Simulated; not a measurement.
Relaxed structures of CH$_{5}$B$_{2}$N, singlet (PBE0-D4/def2-TZVP; forces vanish, vibrations not checked; lower isomers may exist, and structures with a doubtful reference or unclear bonds are left out; Å). Program: an electronic-structure code. Basis: def2-TZVPP. Cores are frozen in the correlated methods.

Question: Rank them by CCSD(T) energy, lowest first, and give each one's height above the lowest. Links in brackets join atoms within 1.22 times the sum of their covalent radii (1.1 for two metals). (Judge from chemistry; the value comes from the calculation.)
A.
CH₅B₂N ([BH][CH][BH][NH2])
```
9
angstrom
B -1.2417 1.0214 0.4945
C 0.1250 1.1199 0.5119
B 0.7354 -0.0368 -0.3292
N 0.2346 -1.3454 -0.2921
H -2.4002 0.8451 0.3940
H 0.7540 1.9510 0.8024
H 1.6579 0.1797 -1.0671
H 0.5883 -2.0750 -0.8857
H -0.4532 -1.6600 0.3713
```
B.
CH₅B₂N ([BH]1[BH]2[NH2][CH]12)
```
9
angstrom
B -0.9181 0.3056 0.1954
C 0.7465 0.1244 -0.2452
B 0.3332 1.1460 0.7362
N -0.1481 -1.0347 -0.0111
H -1.9275 0.4411 -0.4281
H 0.7722 2.2058 1.0361
H 1.3573 0.0540 -1.1412
H -0.3852 -1.6052 -0.8175
H 0.1009 -1.6102 0.7801
```
C.
CH₅B₂N ([BH2][BH][CH][NH])
```
9
angstrom
B 0.2198 -1.5566 -0.2487
C 0.1310 1.1419 0.5125
B 0.4579 0.0338 -0.5396
N -1.0430 1.5269 0.8223
H -1.7577 0.9773 0.3383
H 0.9578 1.6772 0.9992
H 0.8812 0.4155 -1.5989
H 1.1052 -2.2602 0.1497
H -0.8457 -2.0829 -0.4121
```

Answer: Computed: A (0.00 kcal/mol), B (31.30 kcal/mol), C (47.84 kcal/mol). Heights count from the lowest.

No T1 diagnostic of these runs exceeds 0.016.

For scale, one of the runs: CCSD(T)/def2-TZVPP, 194 basis functions, launched by `dft run in.yaml --threads 2 --pin off --events-out ev --progress --plain --max-ram 4352MiB`. Time: 46 s of wall clock on 2 CPU threads of an AMD EPYC 7R13; the host was shared. Peak host memory: 2.3 GiB.
